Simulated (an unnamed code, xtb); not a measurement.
One start, two levels: C3H10Ge (intended: SMILES C[CH](C)[GeH3]), positions of C3 and Ge4 exchanged.

```xyz
14

C     -1.3498    -0.6472     0.3021
C     -0.0297     0.1024     0.4760
C      0.2008     1.3883    -0.9772
Ge     1.1519    -0.8661     0.5052
H     -1.4982    -1.3599     1.1412
H     -1.3567    -1.2108    -0.6555
H     -2.1967     0.0714     0.3024
H     -0.0582     0.6646     1.4342
H      1.0389    -1.5820     1.3471
H      1.2145    -1.4358    -0.4468
H      2.0990    -0.3045     0.6511
H      1.5273     2.1634    -0.7729
H     -0.9874     2.3834    -0.9770
H      0.2444     0.6326    -2.3297
```
Charge 0, spin multiplicity 1.

With GFN2-xTB in xtb the first stationary point (minimum) lies 485.4 kcal/mol below the start; it is the intended molecule with like atoms exchanged; point group Cs.

Problem. What does PBE0/def2-TZVP, restricted as run in the unnamed code give from the same start?

Solution. The same connectivity: the first stationary point (minimum) lies 442.7 kcal/mol below the start; it is the intended molecule with like atoms exchanged; point group Cs.
Distances (Å): C1–C2 1.523, C1–H5 1.093, C1–H6 1.094, C1–H7 1.095, C2–C3 1.523, C2–Ge4 1.971, C2–H8 1.096, C3–H12 1.093, C3–H13 1.095, C3–H14 1.094, Ge4–H9 1.541, Ge4–H10 1.542, Ge4–H11 1.541; angles (°): C2–C1–H5 112.1, C2–C1–H6 111.3, C2–C1–H7 110.8, H5–C1–H6 107.6, H5–C1–H7 107.6, H6–C1–H7 107.2, C1–C2–C3 111.7, C1–C2–Ge4 110.9, C1–C2–H8 108.8, C3–C2–Ge4 110.9, C3–C2–H8 108.8, Ge4–C2–H8 105.5, C2–C3–H12 112.2, C2–C3–H13 110.8 (the first ones only). The multiplicity was held at 1; other spin states were not compared, and one may lie lower. Bonds are judged by distance (1.2 times the sum of covalent radii, 1.32 for bridging hydrogen, 1.5 where pieces are held stiffly; atoms across a flat four-ring of two O, N, S or halogen bridges, and doubly bridged s-block atoms, are not joined).
